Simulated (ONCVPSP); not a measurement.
**Logarithmic derivatives: tungsten (W), ONCV**

tungsten, optimised norm-conserving Vanderbilt (ONCV), made with ONCVPSP 4.0.1 (PBE, scalar-relativistic). Core [Kr] 4d10, reference 4f14 5s2 5p6 5d4 6s1.5 (charge +0.5). Waves: 5s+6s: rc 1.90 bohr, ncon 4, nbas 9, qcut 5.3 1/bohr, 2 projectors; 5p: rc 1.30 bohr, ncon 3, nbas 6, qcut 5.4 1/bohr, 2 projectors, debl 1.3 Ha; 5d: rc 2.45 bohr, ncon 4, nbas 9, qcut 7.1 1/bohr, 2 projectors, debl 3.3 Ha; 4f: rc 0.60 bohr, ncon 4, nbas 9, qcut 27.2 1/bohr, 1 projector. Local part: polynomial inside 0.40 bohr (lpopt 5, dvloc0 0 Ha). Core correction: Teter function, fcfact 2.25, rcfact 1.2.

In the p channel the program set the typed energies aside and used -1.720, 0.250 Ha.

The phase is arctan(r·R′/R) of the radial function R(r), unwrapped; energies in Ha, scanned from -5 to 5 Ha. A pole is an energy at which the radial function vanishes at the test radius. The pseudo phase is shifted by a multiple of π to meet the all-electron one at the reference energy, and phase errors are pseudo minus all-electron; the curves can meet again beyond the range given. Levels narrower than the energy grid can be missing from the lists of poles.

```csv
channel,radius (bohr),reference energy (Ha),"poles, all-electron","poles, pseudo",unbroken range about the reference energy with phases within 0.05 rad,phase error 1 Ha above the reference energy (rad)
s,1.93,-0.33,"-2.85, 4.07","-2.85, 3.99",the whole range,-0.000
p,1.32,-1.72,1.67,1.66,the whole range,+0.000
d,2.48,-0.29,"0.10, 3.80","0.10, 3.81",the whole range,+0.000
f,0.61,-1.35,none,none,the whole range,+0.001
```

Note: ghosts flagged at negative energy: s at -1836.9 eV, s at -150.4 eV, p at -1048.6 eV, d at -234.5 eV; GHOST(+) flagged for p at 294.2 eV. A true bound ghost makes a file unfit for plane-wave use.

Phases in the p channel:

```csv
E (Ha),all-electron,pseudo
-4.96,0.963,0.963
-4.72,0.905,0.905
-4.48,0.834,0.833
-4.24,0.745,0.744
-4.00,0.631,0.630
-3.76,0.486,0.486
-3.52,0.304,0.304
-3.28,0.085,0.085
-3.04,-0.159,-0.159
-2.80,-0.401,-0.401
-2.56,-0.618,-0.618
-2.32,-0.797,-0.796
-2.08,-0.939,-0.939
-1.84,-1.051,-1.050
-1.60,-1.139,-1.139
-1.36,-1.210,-1.210
-1.12,-1.268,-1.268
-0.88,-1.316,-1.316
-0.64,-1.357,-1.357
-0.40,-1.391,-1.391
-0.16,-1.421,-1.421
0.08,-1.448,-1.448
0.32,-1.471,-1.471
0.56,-1.492,-1.492
0.80,-1.512,-1.512
1.04,-1.530,-1.530
1.28,-1.546,-1.546
1.52,-1.562,-1.562
1.76,-1.577,-1.577
2.00,-1.591,-1.591
2.24,-1.604,-1.605
2.48,-1.618,-1.618
2.72,-1.631,-1.631
2.96,-1.644,-1.644
3.20,-1.657,-1.657
3.44,-1.670,-1.671
3.68,-1.683,-1.685
3.92,-1.697,-1.699
4.16,-1.711,-1.714
4.40,-1.727,-1.730
4.64,-1.743,-1.747
4.88,-1.760,-1.766
```

Cost: the ONCVPSP run behind this took 6.4 s of wall time on one thread (processor not recorded).
